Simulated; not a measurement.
Values are calculated unless marked as measured or tabulated.
All-electron atom: the actinium ion Ac3+ in [Rn].

Level of theory: Dirac Kohn-Sham, PBE, spin-unpolarised, spherical densities, point nucleus (a radial shooting solver on a logarithmic mesh with Libxc functionals).

Energy parts (eV):
| part | energy |
|---|---|
| total | -701640.52 |
| kinetic | 846331.53 |
| electron-nucleus | -1797430.59 |
| Hartree | 261703.04 |
| exchange-correlation | -12244.51 |

Orbitals (lengths in bohr, moments of r in powers of bohr; r(90%) holds 90 % of the orbital's charge):
orbital,occ.,eigenvalue (eV),r(90%),<r>
1s1/2,2,-106913.1,0.0264,0.01432
2s1/2,2,-19732.93,0.0938,0.05941
2p1/2,2,-19003.33,0.0815,0.04832
2p3/2,4,-15751.90,0.0945,0.05815
3s1/2,2,-4935.960,0.228,0.1545
3p1/2,2,-4605.750,0.220,0.1455
3p3/2,4,-3863.271,0.244,0.1632
3d3/2,4,-3335.945,0.219,0.1410
3d5/2,6,-3182.862,0.226,0.1463
4s1/2,2,-1242.654,0.484,0.3374
4p1/2,2,-1095.639,0.488,0.3365
4p3/2,4,-905.4480,0.538,0.3724
4d3/2,4,-669.9929,0.550,0.3710
4d5/2,6,-634.7553,0.566,0.3819
4f5/2,6,-326.2464,0.587,0.3761
4f7/2,8,-317.3714,0.595,0.3817
5s1/2,2,-283.4595,1.01,0.7147
5p1/2,2,-228.2073,1.07,0.7479
5p3/2,4,-185.5442,1.18,0.8278
5d3/2,4,-105.1926,1.38,0.9443
5d5/2,6,-99.0135,1.42,0.9737
5f5/2,0,-21.0696,2.73,1.683
5f7/2,0,-20.5511,2.79,1.722
6s1/2,2,-61.8759,2.26,1.591
6p1/2,2,-46.3674,2.54,1.778
6p3/2,4,-39.3271,2.84,1.984
7s1/2,0,-20.3543,4.87,3.482

The highest occupied level is 6p3/2 at -39.327 eV. Summed over all electrons, <r^2> = 51.99 bohr^2, which gives a Langevin (diamagnetic) susceptibility term of -41.2 x 10^-6 cm^3/mol.

Timing: the run behind this needed 0.28 s on one thread (processor not recorded).
